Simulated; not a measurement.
Saddle point of C₂H₉BrSi, closed shell (C₂H₈Si (C[SiH2]C) + HBr → C₂H₇BrSi (C[SiH](C)Br) + H₂; bonds formed: Si1–Br7, H2–H6; bonds broken: Si1–H2, H6–Br7), PBE0-D4/def2-TZVP structure:

Si1  (0.176, 0.105, -0.462)
H2  (1.596, -0.408, 0.452)
C3  (-0.941, 1.174, 0.555)
C4  (-0.289, -1.693, -0.199)
H5  (0.312, 0.270, -1.920)
H6  (1.859, 0.383, 0.235)
Br7  (1.979, 2.187, -0.491)
H8  (-1.072, 2.147, 0.083)
H9  (-1.907, 0.680, 0.693)
H10  (-0.495, 1.345, 1.537)
H11  (-0.382, -1.955, 0.858)
H12  (-1.263, -1.860, -0.675)
H13  (0.425, -2.375, -0.666)
(Å)

Energies are electronic, without zero-point energy. Barriers and step energies count from the start structure reached by relaxing down the imaginary mode; all methods use the PBE0-D4 structures, on which another method's saddle can fall below an end. Program: an electronic-structure code. Basis: def2-TZVPP, with def2-QZVPP for the basis limit. Cores are frozen in the correlated methods. Filled d shells of the heavier atoms are correlated. The def2 sets are not built for correlating such inner shells, so the correlated values are less sure here. B3LYP uses VWN-RPA correlation. Extrapolation: Hartree–Fock as exp(−7.88 √X), correlation as X^−2.97.

```tsv
method	barrier (eV)	step energy (eV)
SPW92	?	-0.700
PBE-D4	1.187	-0.806
BLYP-D4	1.336	-0.793
r2SCAN-D4	1.259	-0.861
B97M-V	?	-0.780
PBE0-D4	1.302	-0.825
B3LYP-D4	1.423	-0.804
r2SCAN0-D4	1.335	-0.866
BHLYP-D4	1.547	-0.830
CAM-B3LYP-D4	1.521	-0.767
wB97X-V	1.502	-0.827
wB97M-V	?	-0.852
B2PLYP	1.498	-0.811
PBE-QIDH	1.412	-0.861
RPA on PBE	1.638	-0.759
HF	1.933	-0.809
MP2	1.475	-0.905
CCSD	1.655	-0.779
CCSD(T)	1.575	-0.797
```

(1) Fill in the withheld barriers. (To be estimated.)

T1 diagnostic: at most 0.010.

Answers

(1) The calculation gives: wB97M-V 1.425; B97M-V 1.468; SPW92 0.994 eV. Each is the energy of the saddle less that of the start structure, by the same method.

For comparison, the barrier by CCSD(T) at an estimated basis limit (MP2 extrapolated from triple and quadruple zeta, plus CCSD(T) − MP2 in triple zeta) is 1.456 eV.

For scale, one of the runs: CCSD(T)/def2-TZVPP, 278 basis functions, launched by `dft run in.yaml --threads 8 --pin off --events-out ev --progress --plain --max-ram 19148MiB`. Time: 2.7 min of wall clock on 8 CPU threads of an Arm Neoverse V2; the host was shared. Peak host memory: 7.8 GiB.
